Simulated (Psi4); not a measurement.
Here is a job for Psi4.
```
memory 2 GB

molecule mol {
-1 2
  F    -0.586600   -0.604900   -1.070200
  C    -0.112600    0.004600   -0.000800
  F    -0.600500   -0.584900    1.073500
  F    -0.516800    1.260100   -0.015100
  Br    1.816600   -0.075000    0.012500
}

set basis 6-31g
set reference uhf

energy('scf')
print_variables()
```

**Question.** What is the computed total energy (HF/6-31G (Psi4))?

**Answer.** -2907.3639 Eh

**Question.** Give the number of basis functions at the level HF/6-31G.

**Answer.** 65

**Question.** What is the computed <S^2> (HF/6-31G)?

**Answer.** 0.760

A gas-phase anion may not be bound at this level; its values then depend on the basis.

These values belong to the state on which the SCF converged, which isn't shown to be the lowest.
